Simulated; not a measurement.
How the barrier moves along a series

Four-centre ligand exchange: in every member these bonds form or tighten: Br–Si, H–H; these break or loosen: Br–H, H–Si. Only the spectator groups change.

Gas-phase electronic energies, without zero-point energy, by CCSD(T) at an estimated basis limit (MP2 extrapolated from triple and quadruple zeta, plus CCSD(T) − MP2 in triple zeta); the program, def2-TZVPP and QZVPP, frozen cores, on PBE0-D4/def2-TZVP structures. Extrapolation: Hartree–Fock as exp(−7.88 √X), correlation as X^−2.97. All energies, in kJ/mol, count from the separated reactants, without counterpoise correction; the start and end structures are the complexes reached by relaxing down from the saddle, and deeper ones may exist. Brackets give SMILES, or, where every atom is bracketed, only which atoms are joined. Steps whose reference was doubtful or whose search ended elsewhere are left out.

| reactants | products | start structure | saddle | end structure | saddle by PBE0-D4/TZ |
| --- | --- | --- | --- | --- | --- |
| SiH₃Cl ([SiH3][Cl]) + HBr | SiH₂BrCl ([Cl][SiH2][Br]) + H₂ | -7.9 | 133.6 | -77.6 | 111.5 |
| SiH₂Cl₂ ([Cl][SiH2][Cl]) + HBr | SiHBrCl₂ ([Cl][SiH]([Cl])[Br]) + H₂ | -10.4 | 154.3 | -76.0 | 131.3 |
| Si₂H₆ ([SiH3][SiH3]) + HBr | Si₂H₅Br ([SiH3][SiH2][Br]) + H₂ | -6.8 | 135.5 | -75.0 | 119.1 |
| CH₆Si ([CH3][SiH3]) + HBr | CH₅BrSi ([CH3][SiH2][Br]) + H₂ | -7.3 | 135.7 | -84.9 | 117.5 |
| C₂H₈Si (C[SiH2]C) + HBr | C₂H₇BrSi (C[SiH](C)Br) + H₂ | -9.9 | ? | -94.0 | 113.4 |

(1) Fit a straight line of the saddle against the PBE0-D4 saddle to the 4 complete rows, and use it to predict the missing value.

(2) How do the PBE0-D4 saddles lie against the coupled-cluster estimate?

No T1 diagnostic of these runs exceeds 0.013. The filled d shells of Br are correlated in sets not built for that, so values that involve them are less sure.

For scale, one of the runs: CCSD(T)/def2-TZVPP, 278 basis functions, launched by `dft run in.yaml --threads 8 --pin off --events-out ev --progress --plain --max-ram 19148MiB`. Hardware: 8 CPU threads of an Arm Neoverse V2, shared host. Wall time 2.7 min; peak host memory 7.8 GiB.

Answers

(1) Means: x̄ = 119.8, ȳ = 139.8. Σ(x − x̄)(y − ȳ) = 230.7 and Σ(x − x̄)² = 206.9, so the slope is 1.115 (correlation 0.95). For x = 113.4: y = 139.8 + 1.115 × (113.4 − (119.8)) = 132.7 kJ/mol. The calculation gives 130.6 kJ/mol, so the line misses by 2.1 kJ/mol.

Above its own start structure that saddle lies 140.5 kJ/mol.

(2) All lower, by 16.4 to 23.0 kJ/mol.
